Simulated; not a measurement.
A made-up structure of CH2BOSi (charge -1), singlet:

```tsv
atom	x (Å)	y (Å)	z (Å)
O1	-1.1143	-2.4076	0.0981
Si2	-0.5878	-0.9544	0.0190
C3	0.8315	0.0732	0.1057
B4	-0.3827	0.9122	-0.1467
H5	-1.5439	-3.0209	0.7146
H6	-0.6396	2.0800	-0.3029
```

It is relaxed with PBE-D4/def2-SVPD and then PBE0-D4/def2-TZVPD. Atoms count as bonded within 1.22 times the sum of their covalent radii (H–H: 0.88 Å). The end point is not checked to be a true minimum.

Question: Does its bonding change? (Judge from chemistry; the calculation decides.)

Answer: Computed: Yes. Formed: none; broken: Si2–B4.

Where it ends: The first stage lowers the energy by 2.41 eV in 18 steps. It ends as CH₂BOSi ([BH][C][Si][OH]), total charge -1:
```json
{"atom": "O1", "x (Å)": "-1.0621", "y (Å)": "-2.7222", "z (Å)": "0.3237"}
{"atom": "Si2", "x (Å)": "-1.2201", "y (Å)": "-1.6017", "z (Å)": "-0.9532"}
{"atom": "C3", "x (Å)": "-0.5830", "y (Å)": "-0.0963", "z (Å)": "-0.2876"}
{"atom": "B4", "x (Å)": "-0.1446", "y (Å)": "1.1356", "z (Å)": "0.0255"}
{"atom": "H5", "x (Å)": "-0.6706", "y (Å)": "-2.2501", "z (Å)": "1.0697"}
{"atom": "H6", "x (Å)": "0.2436", "y (Å)": "2.2172", "z (Å)": "0.3096"}
```

Labels in which every atom is bracketed show which atoms are joined, not bond orders.

For scale, one of the runs: PBE0-D4/def2-TZVPD relaxation, 175 basis functions, launched by `dft run in.yaml --threads 2 --pin off --events-out ev --progress --plain --max-ram 4352MiB`. The run took about 38 s on 2 CPU threads of an Arm Neoverse V1 (shared host).
